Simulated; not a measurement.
**Molecular dynamics of Cl₂H₆Si₂**

Input file:

```yaml
crystal:
  periodic: [false, false, false]
  atoms:
    - { symbol: Si, position_ang: [-0.4043, -0.869, -0.7153] }
    - { symbol: Cl, position_ang: [1.0285, -2.3096, 0.7326] }
    - { symbol: H, position_ang: [0.5683, -1.2558, -1.7169] }
    - { symbol: H, position_ang: [-1.4596, -1.609, -0.0544] }
    - { symbol: Cl, position_ang: [-1.6185, 0.2577, -1.9789] }
    - { symbol: H, position_ang: [0.6711, -0.5901, 0.6479] }
    - { symbol: Si, position_ang: [0.2758, 1.2398, 0.6454] }
    - { symbol: H, position_ang: [-0.1973, 1.2985, 2.0241] }
    - { symbol: H, position_ang: [1.6647, 1.6804, 0.5607] }
    - { symbol: H, position_ang: [-0.5287, 2.1571, -0.1453] }
magnetization:
  spin_polarized: true
basis:
  gaussian: { orbitals: STO-3G }
hamiltonian:
  xc: pbe0
  dispersion: d4
md:
  timestep: 0.5
  n_steps: 150
  ensemble: nve
  temperature: 600.0
  initial_velocities: maxwell_boltzmann
  seed: 694079
```

Command:

```bash
$ dft run input.yaml --threads 1 --pin off --max-ram 2048MiB --backend cpu --events-out ev --progress --plain --runs-dir out
```

It starts from a rough guess of a transition structure, not a stationary point.

Output, in part (step lines, the closing report, with atoms numbered from 0):

```
md step     0: t =     0.00 fs  T =   600.0 K  F+E_penalty+E_count = -40427.83214265 eV  E_kin = 0.620448 eV  conserved = -40427.21169466 eV  (23 SCF iters)
[... lines left out ...]
Total energy: -40429.86018620 eV, -1485.7699574995 hartree
Atom 0 at    -0.846921    -0.449075    -1.041510 Å, force    -0.026818     0.400317     2.674123 eV/Å
Atom 1 at     1.699649    -2.517405     1.477135 Å, force     0.197487     0.779946     0.631946 eV/Å
Atom 2 at     0.025438    -1.417002    -1.603724 Å, force     0.635340    -0.052484    -1.069990 eV/Å
Atom 3 at    -1.750502    -1.407708    -0.355333 Å, force     0.121901     0.989072    -0.318323 eV/Å
Atom 4 at    -2.035348     0.604016    -2.469027 Å, force     0.649168    -0.378595     0.456855 eV/Å
Atom 5 at     1.418725    -3.495799     0.655590 Å, force    -0.214701    -0.819241    -0.656994 eV/Å
Atom 6 at     0.370230     0.818027     0.635692 Å, force    -1.061939    -0.749437    -1.175430 eV/Å
Atom 7 at    -0.100296     0.342831     1.932777 Å, force     0.172417     0.082814    -0.368711 eV/Å
Atom 8 at     1.817390     0.596253     0.534816 Å, force    -0.633862     0.113821    -0.082161 eV/Å
Atom 9 at     0.065632     2.242760     0.564136 Å, force     0.161007    -0.366212    -0.091315 eV/Å
Dipole moment:     0.339662    -0.415094     0.200953 e Å
```

The steps, from the saved trajectory:

```tsv
time (fs)	T (K)	potential energy less start (eV)	conserved less start (meV/atom)
0	600	0.000	0.00
2.5	795	-0.200	0.14
5	1067	-0.488	-0.53
7.5	750	-0.151	0.43
10	1289	-0.716	-0.37
12.5	1044	-0.459	0.09
15	1287	-0.708	0.24
17.5	2060	-1.520	-1.02
20	1862	-1.304	0.10
22.5	2146	-1.601	-0.28
25	1627	-1.061	0.15
27.5	1940	-1.386	-0.05
30	1996	-1.447	-0.31
32.5	2186	-1.649	-0.87
35	1913	-1.357	0.07
37.5	1864	-1.305	0.15
40	2530	-2.002	-0.65
42.5	2220	-1.667	0.78
45	2660	-2.136	-0.61
47.5	2074	-1.522	0.21
50	2360	-1.821	-0.05
52.5	2483	-1.955	-0.78
55	2299	-1.763	-0.59
57.5	1935	-1.381	-0.01
60	1444	-0.870	0.27
62.5	2075	-1.530	-0.47
65	1729	-1.161	0.72
67.5	2418	-1.890	-1.00
70	1798	-1.236	0.25
72.5	1985	-1.431	0.10
75	2551	-2.028	-1.04
```

The run went to its last step. The conserved energy stayed within 1.1 meV per atom of its start (net change -1 meV per atom), so the integration is sound. The kinetic energy rose, since the run started high on the potential surface and went downhill. It ends in pieces (ClH + ClH5Si2), so much of that is their flight and rotation, not heat. A run of 0.075 ps of so small a system gives no equilibrium averages. The orbitals were unrestricted but ended closed-shell. Limits of this set-up: minimal basis.

The planned step would form Si1–Si7, Cl2–H6 and break Si1–Cl2, H6–Si7. These pairs go: Si1–Si7 2.60 → 2.43 Å, Cl2–H6 1.76 → 1.31 Å, Si1–Cl2 2.49 → 4.14 Å, H6–Si7 1.87 → 4.44 Å. In the last frame they stand as after the step (other bonds may differ from the relaxed reactants and products). Also parted: Si1–H6 1.76 → 4.16 Å. It ends as ClH + ClH5Si2. Pairs count as bonded within 1.25 times the sum of covalent radii (0.12 Å more for H–H).

Last frame:

```xyz
10
Properties=species:S:1:pos:R:3
Si -0.847 -0.449 -1.042
Cl 1.700 -2.517 1.477
H 0.025 -1.417 -1.604
H -1.750 -1.408 -0.355
Cl -2.035 0.604 -2.469
H 1.419 -3.496 0.656
Si 0.370 0.818 0.636
H -0.100 0.343 1.933
H 1.817 0.596 0.535
H 0.066 2.243 0.564
```

Time of the run: 8.1 min on 1 thread of Arm Neoverse V2, on a shared host, peak memory 0.16 GiB.
